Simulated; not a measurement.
Here is a job for the program.
Input:
```yaml
crystal:
  periodic: [false, false, false]
  atoms:
    - {symbol: B, position_ang: [-0.00000000, -0.00000000, -1.06806597]}
    - {symbol: Cl, position_ang: [0.00000000, 0.00000000, 0.44524711]}
    - {symbol: H, position_ang: [-0.00000000, -0.00000000, -2.22887109]}
basis:
  gaussian:
    orbitals: aug-cc-pVDZ
total_charge: 1
magnetization: {spin_polarized: false}
correlation: {method: bccd}
```

What does this run give for the coupled-cluster correlation energy (without the perturbative part), MP2 correlation energy?


```yaml
coupled-cluster correlation energy (without the perturbative part): -0.2260 Eh
MP2 correlation energy: -0.2049 Eh
```
